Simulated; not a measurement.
Program: an electronic-structure code. Geometries: PBE0-D4/def2-TZVP. ΔE: electronic, gas phase. CBS: MP2 limit from def2 TZ/QZ plus the TZ coupled-cluster correction, frozen cores. Functionals use def2-TZVPP. B3LYP here is the variant with VWN-RPA as its local correlation; programs differ in this. HSE06 is defined as in plane-wave codes. Elements past krypton have def2 core potentials. For Ga, Sn outer-core shells are correlated without core-valence functions, which leaves a few kJ/mol of doubt a bond. Scalar relativity is left out up to krypton.

Consider the cleavage of the B–Si bond: `B[SiH](Cl)[SnH3]` + `[OH][GaH2]` → `B[O][GaH2]` + `Cl[SiH2][SnH3]`.

`B[SiH](Cl)[SnH3]`:

Cartesian coordinates in Å:
```
B 0.176 -0.722 1.197
Si -1.467 -0.511 0.317
Cl -2.786 1.022 0.594
Sn 0.931 0.583 -0.776
H 0.774 -1.723 0.917
H 0.499 0.002 2.089
H -1.944 -1.278 -0.859
H 2.483 0.814 -0.117
H 0.257 2.114 -1.130
H 1.077 -0.302 -2.230
```

`[OH][GaH2]`:

Z-matrix (Å, degrees):
```
Ga
O 1 1.788
H 1 1.565 2 117.5
H 1 1.556 2 113.8 3 180.0
H 2 0.959 1 114.1 3 0.0
```

`B[O][GaH2]`:

Z-matrix (Å, degrees):
```
B
O 1 1.331
H 1 1.205 2 118.8
H 1 1.208 2 120.8 3 -180.0
Ga 2 1.788 1 149.5 3 179.9
H 5 1.555 2 114.4 1 92.1
H 5 1.555 2 114.4 1 -91.9
```

`Cl[SiH2][SnH3]`:

Cartesian coordinates in Å:
```
Cl -1.071 -2.184 1.198
Si -1.204 -0.350 0.259
Sn 1.151 0.478 -0.322
H -2.040 -0.527 -0.955
H -1.900 0.578 1.186
H 1.923 -0.639 -1.353
H 1.066 1.989 -1.114
H 2.075 0.655 1.101
```

| level | ΔE (kJ/mol) | difference from CCSD(T)/CBS |
| --- | --- | --- |
| PBE-D4 | -114.8 | 27.9 |
| revPBE-D4 | -116.6 | 26.1 |
| r2SCAN-D4 | -133.6 | 9.1 |
| B97M-V | -138.0 | 4.7 |
| PBE0-D4 | -132.3 | 10.4 |
| B3LYP-D4 | -154.3 | -11.6 |
| r2SCAN0-D4 | -144.5 | -1.8 |
| HSE06-D4 | -131.9 | 10.8 |
| BHLYP-D4 | -177.0 | -34.3 |
| CAM-B3LYP-D4 | -167.7 | -25.0 |
| ωB97X-V | -159.2 | -16.5 |
| ωB97M-V | -149.2 | -6.5 |
| PBE-QIDH | -145.8 | -3.1 |
| PBE | -118.8 | 23.9 |
| revPBE | -124.6 | 18.1 |
| BLYP | -149.8 | -7.1 |
| r2SCAN | -134.5 | 8.2 |
| B3LYP | -160.7 | -18.0 |
| r2SCANh | -139.0 | 3.7 |
| r2SCAN0 | -145.6 | -2.9 |
| HSE06 | -135.2 | 7.5 |
| BHLYP | -182.9 | -40.2 |
| CAM-B3LYP | -171.3 | -28.6 |
| LC-ωPBE | -155.0 | -12.3 |
| RPA@PBE/def2-TZVPP | -147.5 | -4.8 |
| HF/def2-SVP | -243.0 | -100.3 |
| MP2/def2-SVP | -170.9 | -28.2 |
| CCSD/def2-SVP | -181.7 | -39.0 |
| CCSD(T)/def2-SVP | -172.7 | -30.0 |
| HF/def2-TZVPP | -229.0 | -86.3 |
| MP2/def2-TZVPP | -142.1 | 0.6 |
| SCS-MP2/def2-TZVPP | -158.4 | -15.7 |
| CCSD/def2-TZVPP | -160.8 | -18.1 |
| CCSD(T)/def2-TZVPP | -148.1 | -5.4 |
| HF/def2-QZVPP | -230.0 | -87.3 |
| MP2/def2-QZVPP | -139.3 | 3.4 |
| SCS-MP2/def2-QZVPP | -156.5 | -13.8 |
| HF/CBS(def2) | -230.2 | -87.5 |
| MP2/CBS(def2) | -136.7 | 6.0 |
| CCSD/CBS(def2) | -155.5 | -12.8 |
| CCSD(T)/CBS | -142.7 | 0 |

Problem. What do rigid-rotor, harmonic-oscillator terms from PBE0-D4/def2-TZVP frequencies (298.15 K, 1 bar) make of the CCSD(T)/CBS value? (An estimate is asked.)

Solution. The program gave: ΔZPE = -3.7 kJ/mol, ΔH = -146.0 kJ/mol, ΔS = 13 J/(mol·K), ΔG = -149.9 kJ/mol. Modes under 50 cm⁻¹ make the entropy rough.

Largest T1 diagnostic among the species: 0.016.

At CCSD(T), def2-SVP lies −30.0 kJ/mol from the extrapolated value and def2-TZVPP −5.4 kJ/mol. From PBE to PBE0 (25 % exact exchange), in def2-TZVPP and without D4, ΔE moves by −16.9 kJ/mol. The D4 term adds +6.4 kJ/mol with B3LYP and +3.4 kJ/mol with PBE0; it sums over pairs of atoms, weighted by their polarisabilities, and B3LYP, whose exchange is more repulsive, gets the larger term.

Wall times of runs on species here (5 to 10 atoms): revPBE-D4/def2-TZVPP single point (4 runs), 1 to 2.7 s each on 2 to 4 threads; PBE0-D4/def2-TZVPP single point (4 runs), 2.3 to 3.8 s each on 2 to 4 threads; CCSD(T)/def2-QZVPP single point, 4.3 s on one NVIDIA H100 GPU, with 2 threads; r2SCAN0-D4/def2-TZVPP single point (4 runs), 2.6 to 7 s each on 2 to 4 threads; MP2/def2-QZVPP single point (3 runs), 16 to 24 s each on 2 to 4 threads; PBE0-D4/def2-TZVP vibrational analysis (4 runs), 75 s to 2.3 min each on 2 to 4 threads. They ran on various Arm Neoverse processors (where recorded). Some hosts and some GPUs were shared, so the times are rough. The program was a development build.
